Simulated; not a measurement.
An input meant for `CCC(C)(CC(C)(C)C(=O)OC)C(=O)OC` (charge 0, singlet; scaled by 1.25).

```yaml
crystal:
  periodic: [false, false, false]
  atoms:
    - {symbol: C, position_ang: [-2.208753, -1.108343, 3.155056]}
    - {symbol: C, position_ang: [-2.521169, -1.655927, 1.351667]}
    - {symbol: C, position_ang: [-1.480853, -0.784147, -0.065916]}
    - {symbol: C, position_ang: [-1.950375, -1.652934, -1.713988]}
    - {symbol: C, position_ang: [0.398486, -0.903488, 0.393807]}
    - {symbol: C, position_ang: [1.774961, -0.367263, -0.884993]}
    - {symbol: C, position_ang: [2.079799, -1.672284, -2.263820]}
    - {symbol: C, position_ang: [1.428902, 1.365388, -1.659789]}
    - {symbol: C, position_ang: [3.398861, -0.261736, 0.148103]}
    - {symbol: O, position_ang: [4.590081, -1.200907, 0.029354]}
    - {symbol: O, position_ang: [3.352301, 1.023364, 1.257567]}
    - {symbol: C, position_ang: [4.799180, 1.196547, 2.294226]}
    - {symbol: C, position_ang: [-2.013394, 1.057393, -0.039004]}
    - {symbol: O, position_ang: [-1.555947, 2.084430, 0.989635]}
    - {symbol: O, position_ang: [-3.136187, 1.427929, -1.257133]}
    - {symbol: C, position_ang: [-3.741931, 3.112832, -1.249061]}
    - {symbol: H, position_ang: [-2.381811, 0.255658, 3.316049]}
    - {symbol: H, position_ang: [-0.926562, -1.416778, 3.578771]}
    - {symbol: H, position_ang: [-3.088559, -1.757947, 4.006341]}
    - {symbol: H, position_ang: [-3.864433, -1.483197, 1.038259]}
    - {symbol: H, position_ang: [-2.279726, -3.019757, 1.228079]}
    - {symbol: H, position_ang: [-3.325373, -1.711087, -1.858232]}
    - {symbol: H, position_ang: [-1.455303, -0.993286, -2.822451]}
    - {symbol: H, position_ang: [-1.460194, -2.948608, -1.721938]}
    - {symbol: H, position_ang: [0.659878, -2.217732, 0.762237]}
    - {symbol: H, position_ang: [0.568858, -0.125555, 1.524668]}
    - {symbol: H, position_ang: [2.276974, -2.931974, -1.725355]}
    - {symbol: H, position_ang: [3.221993, -1.355174, -2.979070]}
    - {symbol: H, position_ang: [1.022330, -1.731123, -3.148566]}
    - {symbol: H, position_ang: [2.481387, 1.747595, -2.477267]}
    - {symbol: H, position_ang: [0.290036, 1.329608, -2.448589]}
    - {symbol: H, position_ang: [1.254632, 2.328442, -0.685746]}
    - {symbol: H, position_ang: [4.983205, 0.069256, 3.080770]}
    - {symbol: H, position_ang: [4.572242, 2.304029, 3.087478]}
    - {symbol: H, position_ang: [5.940198, 1.374104, 1.526944]}
    - {symbol: H, position_ang: [-4.658757, 3.196095, -2.278302]}
    - {symbol: H, position_ang: [-2.703927, 4.008815, -1.452612]}
    - {symbol: H, position_ang: [-4.341078, 3.417786, -0.037229]}
basis:
  gaussian: {orbitals: "6-31G*", final_grid: {core_spheres: 5, valence_spheres: 4, degree: 11}}
magnetization: {spin_polarized: true, initial_magnetization: 6}
hamiltonian: {xc: {name: revPBE0}, dispersion: d4}
accuracy: high
scf: {lower_state_search: off}
```

```sh
$ dft run in.yaml --threads 2 --pin off --events-out ev --progress --plain --max-ram 22528MiB --backend cuda --devices 0, --max-vram 18GiB
```

Shortened log:

```
Functional definition: revPBE0
7104 factors; integrals over basis functions are off by at most 9.3e-8 eV
mean field evaluation 1: about -20911.4748 eV, gradient 5.9e1 eV
mean field evaluation 2: about -20465.9283 eV, gradient 2.4e2 eV
mean field evaluation 4: about -20841.8166 eV, gradient 9.7e1 eV
mean field evaluation 8: about -20932.0182 eV, gradient 3.1e0 eV
mean field evaluation 16: about -20932.3291 eV, gradient 3.4e-6 eV
mean field -20932.32908379 eV, -769.2489053871 hartree, gradient 4.5e-8 eV, S^2 12.029389; 0 other end points of the search recorded, 0 dependent functions left out
reference -20932.32908484 eV, -769.2489054255 hartree; 66, 60 occupied and 218, 224 virtual orbitals, 7104 factors
Total energy: -20934.22638516 eV, -769.3186299262 hartree
Checks for a lower state left out: stability, starts, cluster_reference, orbital_swaps, neighbouring_geometries, increment
```

In this input the spin is set far too high (6 unpaired electrons typed, 0 in the singlet as meant). The run converged. The result belongs to that input, not to the species as meant.

The 6-31G sets use Cartesian d functions.

The calculation behind this (38 atoms in its input) needed 13 s of wall time on one NVIDIA H100 GPU, with 2 threads of AMD EPYC 7R13. The host and GPU were shared, and the program was a development build.
